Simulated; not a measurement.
Og, 118 electrons, occupied as [Rn] 5f14 6d10 7s2 7p6 (a chosen configuration; the ground configuration is not known).

Method: Dirac Kohn-Sham, PBEsol, spin-unpolarised, spherical densities, finite nucleus; Fermi nuclear charge, rms radius 6.14 fm (estimated from 0.836 A^(1/3) + 0.57 fm); computed with a radial shooting solver on a logarithmic mesh with Libxc functionals.

Energy parts (eV):
| part | energy |
|---|---|
| total | -1491997.40 |
| kinetic | 2279741.92 |
| electron-nucleus | -4270310.06 |
| Hartree | 519603.96 |
| exchange-correlation | -21033.22 |

Orbitals (lengths in bohr, moments of r in powers of bohr; <r^-3> diverges for s and p1/2; r(max) is where P^2 peaks; r(90%) holds 90 % of the orbital's charge):
orbital,occ.,eigenvalue (eV),<r^2>,r(max),r(90%),<r^-3>,small-component weight
1s1/2,2,-221484.7,0.0001159,0.004510,0.0171,-,2.36e-01
2s1/2,2,-46257.84,0.001626,0.03107,0.0590,-,5.92e-02
2p1/2,2,-45378.61,0.001008,0.01922,0.0489,-,6.05e-02
2p3/2,4,-30612.22,0.002154,0.03246,0.0685,91110,4.34e-02
3s1/2,2,-12561.64,0.01092,0.09049,0.145,-,2.09e-02
3p1/2,2,-12069.79,0.009373,0.08145,0.137,-,2.11e-02
3p3/2,4,-8465.736,0.01536,0.1069,0.172,25440,1.60e-02
3d3/2,4,-7633.432,0.01116,0.08035,0.152,4628,1.60e-02
3d5/2,6,-7063.850,0.01265,0.08635,0.161,2923,1.50e-02
4s1/2,2,-3696.911,0.04910,0.2010,0.299,-,8.25e-03
4p1/2,2,-3441.623,0.04701,0.1945,0.295,-,8.24e-03
4p3/2,4,-2396.230,0.07069,0.2405,0.359,7651,6.28e-03
4d3/2,4,-1986.236,0.06642,0.2265,0.354,1376,6.04e-03
4d5/2,6,-1828.465,0.07291,0.2378,0.370,834.1,5.66e-03
4f5/2,6,-1292.792,0.06125,0.1928,0.350,230.8,5.30e-03
4f7/2,8,-1245.569,0.06405,0.1975,0.357,206.5,5.15e-03
5s1/2,2,-1021.352,0.1863,0.3979,0.574,-,3.24e-03
5p1/2,2,-901.6509,0.1903,0.3988,0.583,-,3.14e-03
5p3/2,4,-590.0125,0.2805,0.4832,0.707,2278,2.33e-03
5d3/2,4,-412.4161,0.3087,0.4949,0.750,377.5,2.08e-03
5d5/2,6,-370.2623,0.3384,0.5173,0.785,223.9,1.93e-03
6s1/2,2,-218.2506,0.7229,0.7706,1.13,-,1.06e-03
6p1/2,2,-171.1105,0.7970,0.7983,1.19,-,9.66e-04
5f5/2,6,-157.0488,0.4237,0.5417,0.901,49.38,1.51e-03
5f7/2,8,-147.2515,0.4436,0.5532,0.922,43.50,1.45e-03
6p3/2,4,-96.5977,1.243,0.9831,1.49,516.2,6.42e-04
6d3/2,4,-39.1962,1.802,1.118,1.83,64.36,4.47e-04
6d5/2,6,-32.2272,2.047,1.180,1.96,36.32,3.95e-04
7s1/2,2,-27.0201,3.657,1.628,2.58,-,2.25e-04
7p1/2,2,-14.6756,4.937,1.810,3.04,-,1.66e-04
7p3/2,4,-5.5288,10.07,2.456,4.42,51.39,7.70e-05

The highest occupied level is 7p3/2 at -5.529 eV. The density falls to 0.001 e/bohr^3 at r = 4.85 bohr.

Cost: the run behind this took 0.27 s (wall time) on one thread (processor not recorded).
